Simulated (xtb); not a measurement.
Intended: C3H8N, doublet, geometry from GFN2-xTB, atoms displaced at random by about 0.06 Å a coordinate, GFN2-xTB run with xtb.

xtb was given this input:
```
$ xtb mol.xyz --gfn 2 --chrg 0 --uhf 1 --ohess --iterations 3 --json

# file mol.xyz
12

C     -1.25502849    -0.83188743     0.13538571
C     -0.00838627     0.01305786     0.14775334
C      1.30312586    -0.56075807    -0.14285736
N     -0.16581476     1.41553445     0.13245356
H     -0.99275585    -1.81474547     0.67563406
H     -1.50890169    -1.02428253    -0.95476339
H     -1.99380616    -0.37273127     0.68807067
H      1.42233878    -1.52281582     0.38329877
H      2.11668439     0.16860237     0.22117969
H      1.48631694    -0.76996961    -1.09542512
H      0.63931880     1.75974889    -0.45058112
H     -0.97980097     1.69511436    -0.25681345
```

It wrote (shortened):

```
          :  Broyden damping             0.4000000          :
          :  net charge                          0          :
          :  unpaired electrons                  1          :
          ...................................................

 iter      E             dE          RMSdq      gap      omega  full diag
   1    -13.4990994 -0.134991E+02  0.265E+00    8.14       0.0  T
   2    -13.5262154 -0.271159E-01  0.135E+00    7.92       1.0  T
   3    -13.5283606 -0.214523E-02  0.748E-01    8.18       1.0  T

   *** convergence criteria cannot be satisfied within 3 iterations ***

         #    Occupation            Energy/Eh            Energy/eV
      -------------------------------------------------------------
         1        2.0000           -0.6244059             -16.9909
       ...           ...                  ...                  ...
         7        2.0000           -0.4932247             -13.4213
         8        2.0000           -0.4675913             -12.7238
         9        2.0000           -0.4579513             -12.4615
        10        2.0000           -0.4524054             -12.3106
        11        2.0000           -0.4359384             -11.8625
ERROR STOP

Error termination. Backtrace:
        12        2.0000           -0.4093151             -11.1380
        13        1.0000           -0.2500535              -6.8043 (HOMO)
        14                          0.0504609               1.3731 (LUMO)
        15                          0.0818195               2.2264
        16                          0.1142495               3.1089
        17                          0.1200127               3.2657
        18                          0.1570882               4.2746
       ...                                ...                  ...
        24                          0.4207840              11.4501
      -------------------------------------------------------------
                  HL-Gap            0.3005145 Eh            8.1774 eV
             Fermi-level           -0.2147403 Eh           -5.8434 eV

########################################################################
[ERROR] Program stopped due to fatal error
-3- Single point calculation terminated
-2- xtb_calculator_singlepoint: Electronic structure method terminated
-1- scf: Self consistent charge iterator did not converge
########################################################################

abnormal termination of xtb
```

Q: Diagnose this run.

A: --iterations 3 is too few SCF cycles. The run doesn't converge: `-1- scf: Self consistent charge iterator did not converge`. Mend: leave the default.
```diff
-$ xtb mol.xyz --gfn 2 --chrg 0 --uhf 1 --ohess --iterations 3 --json
+$ xtb mol.xyz --gfn 2 --chrg 0 --uhf 1 --ohess --json
```
The mended run converges and optimises the geometry, ending at a total energy of -13.34575 Eh (electronic energy -13.52870 Eh; the E column of the SCF iterations leaves out the repulsion term).
